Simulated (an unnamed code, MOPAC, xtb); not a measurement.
One group Y is varied: cubic cage (HSiO1.5)7(YSiO1.5). Gas-phase values, no solvent. Each species was relaxed from one start; no search for lower structures was made. At every level the n-butyl chain is in a gauche C–C–C–C conformation, not the anti one, and the values refer to that conformer. Strings in code marks are SMILES.

Quantity: electronic energy of isomers of C4H16O12Si8 relative to cubic cage (HSiO1.5)7(tert-butylSiO1.5), in kcal/mol. Semi-empirical values (MOPAC) are differences of heats of formation.

Level 1: PBE0-D3(BJ)/def2-SVP // PBE-D3(BJ)/def2-SVP (unnamed code)
Level 2: AM1 // PBE-D3(BJ)/def2-SVP (MOPAC)
Level 3: GFN2-xTB (xtb)
Level 4: PM3 // PBE-D3(BJ)/def2-SVP (MOPAC)

| species | level 2 | level 3 | level 4 |
|---|---|---|---|
| cubic cage (HSiO1.5)7(n-butylSiO1.5) | -7.71 | 2.33 | 0.68 |

What does level 1 give for each?


- cubic cage (HSiO1.5)7(n-butylSiO1.5): 0.98
